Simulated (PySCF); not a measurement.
Isomers of C5H9NO2Si, one GFN2-xTB conformer each. Single-point energies are computed at PBE0/pcSseg-1 (PySCF, gas phase, no added dispersion term), electronic only.

Problem. Rank them by PBE0/pcSseg-1 energy, lowest first (kJ/mol).
A. `[H]/[N:1]=[CH:2]/[CH2:3][C@H:4]1[O:5][CH2:6][C:7](=[O:8])[SiH2:9]1` with N1–C2–C3–C4 13°, C2–C3–C4–O5 -153°, C3–C4–O5–C6 165°, C4–O5–C6–C7 -41°, O5–C6–C7–O8 -165°, C6–C7–Si9–C4 5°
B. `[SiH3:1][CH2:2][O:3][CH2:4][c:5]1[n:6][cH:7][cH:8][o:9]1` with Si1–C2–O3–C4 175°, C2–O3–C4–C5 -72°, O3–C4–C5–N6 76°
C. `[CH2:1]=[N:2][CH2:3][C@H:4]1[O:5][CH2:6][C:7](=[O:8])[SiH2:9]1` with C1–N2–C3–C4 137°, N2–C3–C4–O5 -89°, C3–C4–O5–C6 73°, C4–O5–C6–C7 33°, O5–C6–C7–O8 177°, C6–C7–Si9–C4 -15°
D. `[N:1]#[C:2][C@H:3]1[CH2:4][CH2:5][SiH2:6][O:7][CH2:8][O:9]1` with C2–C3–C4–C5 56°, C3–C4–C5–Si6 54°, C4–C5–Si6–O7 -62°, C5–Si6–O7–C8 64°
E. `[OH:1][C@H:2]([CH2:3][SiH3:4])[c:5]1[n:6][cH:7][cH:8][o:9]1` with H–O1–C2–C3 76°, O1–C2–C3–Si4 180°, O1–C2–C5–N6 35°
F. `[CH2:1]=[CH:2][C@@H:3]1[CH2:4][Si@H:5]([C:6]([NH2:7])=[O:8])[O:9]1` with C1–C2–C3–C4 -117°, C4–Si5–C6–N7 -76°, Si5–C6–N7–H -9° and -175°
G. `[CH3:1][O:2][CH2:3][c:4]1[cH:5][n:6][o:7][c:8]1[SiH3:9]` with C1–O2–C3–C4 169°, O2–C3–C4–C5 164°
H. `[OH:1][c:2]1[cH:3][n:4][c:5]([CH2:6][CH2:7][SiH3:8])[o:9]1` with H–O1–C2–C3 178°, N4–C5–C6–C7 -102°, C5–C6–C7–Si8 -57°
I. `[CH3:1][C:2](=[O:3])[O:4][CH2:5][C@H:6]([SiH3:7])[C:8]#[N:9]` with C1–C2–O4–C5 -177°, C2–O4–C5–C6 173°, O4–C5–C6–Si7 -33°
J. `[CH2:1]=[CH:2][O:3][SiH2:4][CH2:5][C:6](=[O:7])[N:8]=[CH2:9]` with C1–C2–O3–Si4 0°, C2–O3–Si4–C5 180°, O3–Si4–C5–C6 176°, Si4–C5–C6–O7 80°, C5–C6–N8–C9 -110°

Solution. F (0.0), D (11.2), I (44.4), J (68.5), H (71.3), E (81.8), B (137.7), A (157.0), C (207.5), G (223.2).

As drawn, the lowest has a four-membered ring, a C=O bond and an N–H bond, which the highest lacks; the highest has an aromatic ring and an N–O linkage, which the lowest lacks. Neighbours about 10 kJ/mol apart or less (C=CO[SiH2]CC(=O)N=C and Oc1cnc(CC[SiH3])o1) can change places with a better method, another conformer or zero-point energy. GFN2-xTB itself gives, in the same order: 92.7, 0.0, 96.3, 54.0, 10.8, 41.5, 70.3, 199.6, 202.7, 157.9. GFN2-xTB puts N#C[C@H]1CC[SiH2]OCO1 lowest instead; measured from each level's own lowest isomer, the values differ by up to 92.7 kJ/mol (C=C[C@@H]1C[Si@H](C(N)=O)O1: 92.7 against 0.0).

Problem. Which frontier levels, dipoles and rotational constants go with these structures?

Solution. 
```json
{"SMILES": "C=C[C@@H]1C[Si@H](C(N)=O)O1", "HOMO (eV, PBE0/pcSseg-1)": "-7.01", "LUMO (eV)": "-0.92", "dipole (D)": "3.16", "A, B, C (MHz)": "3093, 777.1, 696.7"}
{"SMILES": "N#C[C@H]1CC[SiH2]OCO1", "HOMO (eV, PBE0/pcSseg-1)": "-8.04", "LUMO (eV)": "0.01", "dipole (D)": "3.18", "A, B, C (MHz)": "1922, 1370, 1157"}
{"SMILES": "CC(=O)OC[C@H]([SiH3])C#N", "HOMO (eV, PBE0/pcSseg-1)": "-8.45", "LUMO (eV)": "-0.15", "dipole (D)": "4.85", "A, B, C (MHz)": "2466, 773.4, 619.6"}
{"SMILES": "C=CO[SiH2]CC(=O)N=C", "HOMO (eV, PBE0/pcSseg-1)": "-7.12", "LUMO (eV)": "-1.17", "dipole (D)": "3.21", "A, B, C (MHz)": "3932, 563.2, 540.0"}
{"SMILES": "Oc1cnc(CC[SiH3])o1", "HOMO (eV, PBE0/pcSseg-1)": "-6.34", "LUMO (eV)": "0.18", "dipole (D)": "2.28", "A, B, C (MHz)": "2310, 1002, 763.9"}
{"SMILES": "O[C@H](C[SiH3])c1ncco1", "HOMO (eV, PBE0/pcSseg-1)": "-7.29", "LUMO (eV)": "-0.26", "dipole (D)": "2.02", "A, B, C (MHz)": "1878, 1209, 840.1"}
{"SMILES": "[SiH3]COCc1ncco1", "HOMO (eV, PBE0/pcSseg-1)": "-7.29", "LUMO (eV)": "-0.35", "dipole (D)": "1.69", "A, B, C (MHz)": "3263, 666.5, 623.0"}
{"SMILES": "[H]/N=C/C[C@H]1OCC(=O)[SiH2]1", "HOMO (eV, PBE0/pcSseg-1)": "-5.45", "LUMO (eV)": "-1.18", "dipole (D)": "6.64", "A, B, C (MHz)": "2806, 1053, 796.2"}
{"SMILES": "C=NC[C@H]1OCC(=O)[SiH2]1", "HOMO (eV, PBE0/pcSseg-1)": "-6.31", "LUMO (eV)": "-1.46", "dipole (D)": "3.52", "A, B, C (MHz)": "1730, 1417, 1218"}
{"SMILES": "COCc1cnoc1[SiH3]", "HOMO (eV, PBE0/pcSseg-1)": "-7.34", "LUMO (eV)": "-0.59", "dipole (D)": "4.95", "A, B, C (MHz)": "2174, 1114, 752.7"}
```

Cost: 10 timed runs behind this (PBE0/pcSseg-1 NMR shielding; inputs of 18 atoms) needed 20 s to 1.7 min of wall time each (median 69 s), on one thread of various AMD EPYC, Arm Neoverse and Intel Xeon processors. The hosts were shared, so the times are rough.
